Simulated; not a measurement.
Results at the PBE0-D4/def2-TZVP geometry: HOMO energy (PBE/def2-TZVPP) -5.83 eV; size of the dipole moment (B3LYP/def2-TZVPP) 2.62 D; LUMO energy (PBE/def2-TZVPP) -2.46 eV.

Each molecule was computed in one conformer, which needn't be the lowest.

Problem. Which molecule gave them?
A. `[NH2][AlH][CH2][SiH2]Cl`
B. `O[SiH]1NCS1`
C. `CB(Cl)CF`
D. `C[SiH](N)[AlH][Cl]`

Solution. D. The others give `O[SiH]1NCS1`: -5.78, 2.43, -0.72; `[NH2][AlH][CH2][SiH2]Cl`: -6.17, 1.05, -1.26; `CB(Cl)CF`: -7.02, 0.42, -2.03.

B3LYP here is the variant with VWN-RPA as its local correlation; programs differ in this.

Wall-clock time of a run on species here: PBE0-D4/def2-TZVP vibrational analysis, 1.8 min. It ran on 4 threads of Intel Xeon Platinum 8488C. Shared host; development build.
